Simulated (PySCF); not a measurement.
Species: C6H4ClF3.
SMILES with atom numbers: `[CH:1]#[C:2][C:3](=[CH2:4])[C@@H:5]([Cl:6])[C:7]([F:8])([F:9])[F:10]` (hydrogens: H11 on C1; H12, H13 on C4; H14 on C5)

Vertical excitations from PySCF (density fitting, frozen core in the response, grid level 2 and gas phase unless stated; continuum runs use non-equilibrium linear response for the excitations) on a GFN2-xTB geometry. Reference run:

| settings | S1, eV (f) | S2, eV (f) | S3, eV (f) | S4, eV (f) | S5, eV (f) | S6, eV (f) | T1, eV (Tamm–Dancoff) | mean α (au) |
| --- | --- | --- | --- | --- | --- | --- | --- | --- |
| PBE0/def2-SVPD, full TDDFT, 6 singlets | 5.19 (0.000) | 5.46 (0.195) | 6.23 (0.040) | 6.31 (0.001) | 6.39 (0.001) | 6.50 (0.034) | 3.36 | 86.5 |

Task: What do these settings give: PBE0/def2-SVPD, start guess atom, TDA, 3 singlets?

Result: 
```json
{"settings": "PBE0/def2-SVPD, start guess atom, TDA, 3 singlets", "S1, eV (f)": "5.20 (0.000)", "S2, eV (f)": "5.66 (0.206)", "S3, eV (f)": "6.28 (0.053)", "S4, eV (f)": "–", "S5, eV (f)": "–", "S6, eV (f)": "–", "T1, eV (Tamm–Dancoff)": "3.36", "mean α (au)": "86.5"}
```

S1 moves by +0.01 eV. States are counted by energy in each run and needn't keep their character from row to row.

Task: Give the leading configurations of S1 (H = HOMO, L = LUMO) and the HOMO–LUMO gap of each run.

Result: 
| settings | S1 configurations (weight) | S1 (eV) | orbital gap (eV) | S1 − gap (eV) |
| --- | --- | --- | --- | --- |
| PBE0/def2-SVPD, full TDDFT, 6 singlets | H−1→L 0.96 | 5.19 | 6.02 | -0.83 |
| PBE0/def2-SVPD, start guess atom, TDA, 3 singlets | H−1→L 0.96 | 5.20 | 6.02 | -0.82 |

Conformer computed: `[CH:1]#[C:2][C:3](=[CH2:4])[C@@H:5]([Cl:6])[C:7]([F:8])([F:9])[F:10]`: C2–C3–C5–Cl6 -64°, C3–C5–C7–F8 171°.

One conformer stands for the species.

Cost: of two timed runs behind this (inputs of 14 atoms), the shorter took 61 s of wall time and the longer 76 s, on one thread of Arm Neoverse V1. For example: TDDFT PBE0/def2-SVPD, 76 s. The hosts were shared with other jobs.
